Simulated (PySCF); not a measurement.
**Simulated characterisation data**

[PySCF 2.14: geometry: GFN2-xTB; GIAO PBE0/pcSseg-1 shieldings; non-relativistic; a single conformation; gas phase; rapidly exchanging positions averaged]

Referencing at the same level of theory: ¹H, ¹³C against TMS. Splittings of carbon signals by F and P are missing where no couplings were computed. Where no couplings were computed, multiplicities follow the n + 1 count of equivalent neighbours, and m marks all less simple cases (inequivalent or close neighbours, rings, F or P nearby). Shifts are as computed. Against solution values, carbons near 30 ppm lie about +3 ppm off and those near 130 ppm about +5 ppm. Of 1211 compounds with measured shifts, 218 miss one by over three times the rms of a fit or turn the order of signals round; such compounds aren't used in these exercises. OH and NH positions are gas-phase values without hydrogen bonding to other molecules.

**1.** `C1=CC=CC(C#C)C=C1`, C9H8. ¹H NMR (600 MHz, computed): δ 7.14 (m, 2H), 6.57 (m, 2H), 5.38 (m, 2H), 1.81 (m, 1H), 1.59 (d, 1H). ¹³C{¹H} NMR (computed): δ 137.5, 130.1, 127.5, 91.9, 74.9, 33.8.

**2.** SMILES CC#Cc1ccco1, C7H6O. ¹H NMR (600 MHz, computed): δ 7.40 (m, 1H), 6.85 (m, 1H), 6.62 (m, 1H), 2.30 (s, 3H). ¹³C{¹H} NMR (computed): δ 147.2, 143.3, 123.7, 117.7, 100.0, 77.3, 5.8.

**3.** `InChI=1S/C5H11FO2Si/c1-5(2-3-7)8-9-4-6/h2,7H,3-4,9H2,1H3/b5-2-`. ¹H NMR (600 MHz, computed): δ 5.29 (t, 1H), 5.09 (m, 2H), 5.00 (m, 2H), 4.48 (d, 2H), 1.98 (s, 3H), 0.60 (br s, 1H). ¹³C{¹H} NMR (computed): δ 156.9 (C), 118.8 (CH), 83.4 (CH2), 61.5 (CH2), 23.5 (CH3).

Time and hardware: 3 timed runs behind this (PBE0/pcSseg-1 NMR shielding; inputs of 14 to 20 atoms) needed 18 to 36 s of wall time each, on one thread of Arm Neoverse V2 (where recorded). Some hosts were shared, so the times are rough.
